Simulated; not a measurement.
`C[CH](F)[InH2]` + H₂O → `[OH][InH2]` + `CCF`  (formal hydrolysis of the In–C bond)

Calculated with an electronic-structure code (gas phase, PBE0-D4/def2-TZVP geometries, no zero-point term in ΔE). CCSD(T)/CBS is the MP2 limit (def2-TZVPP, def2-QZVPP) plus CCSD(T) − MP2 in def2-TZVPP, frozen cores. This one scheme is used for every species. DFT in def2-TZVPP. Elements past krypton have def2 core potentials. For In outer-core shells are correlated without core-valence functions, which leaves a few kJ/mol of doubt a bond.

```tsv
level	ΔE (kJ/mol)
BLYP-D4	-88.3
r2SCAN-D4	-90.6
r2SCANh-D4	-89.5
r2SCAN0-D4	-88.1
r2SCAN	-91.6
r2SCAN0	-89.4
HF/def2-SVP	-98.7
CCSD/def2-SVP	-92.5
```

Problem. What does CCSD(T)/CBS give? (Estimate.)

Solution. The program gave: -86.6 kJ/mol. The listed levels differ from it by -1.7, -4.0, -2.9, -1.5, -5.0, -2.8, -12.1, -5.9 kJ/mol.

Largest T1 diagnostic among the species: 0.017.

Leaving LDA and LC-ωPBE aside and taking each functional with its dispersion term where it has one, the values, not all of them listed here, spread over 14.0 kJ/mol, from B97M-V to revPBE-D4. LDA lies +5.5 kJ/mol from PBE without D4. At CCSD(T), def2-SVP lies −5.2 kJ/mol from the extrapolated value and def2-TZVPP +0.8 kJ/mol. The D4 term adds +6.3 kJ/mol with B3LYP and +3.5 kJ/mol with PBE0; it sums over pairs of atoms, weighted by their polarisabilities, and B3LYP, whose exchange is more repulsive, gets the larger term.

B3LYP here is the variant with VWN-RPA as its local correlation; programs differ in this.

CCSD(T)/CBS has its own doubt, a few kJ/mol and more with outer-core shells, so smaller differences from it don't rank the levels.

Wall-clock times of runs on species here (3 to 10 atoms): CCSD(T)/def2-SVP single point (4 runs), 0.15 to 11 s each; PBE0-D4/def2-TZVP vibrational analysis (4 runs), 0.8 s to 3.6 min each. They ran on 2 threads of AMD EPYC 7R13 or Arm Neoverse V1 (where recorded). Some hosts were shared, so the times are rough. The program was a development build.
